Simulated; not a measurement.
The numbers below are computed, except where a source is named.
As3+, configuration [Ar] 3d10 4s2. Level of theory: Dirac Kohn-Sham, BLYP, spin-unpolarised, spherical densities, point nucleus (a radial shooting solver on a logarithmic mesh with Libxc functionals).

Spin-orbit splittings of the eigenvalues, e(l+1/2) - e(l-1/2), with zeta = 2 splitting/(2l+1) and mean radii in bohr:

shell  occ.  splitting (eV)  zeta (eV)  <r> j=l-1/2  <r> j=l+1/2
2p        6           36.60      24.40       0.1746       0.1783
3p        6           5.040      3.360       0.6095       0.6201
3d       10          0.7356     0.2943       0.6699       0.6744

The calculation behind this took 0.14 s (wall time) on one thread (processor not recorded).
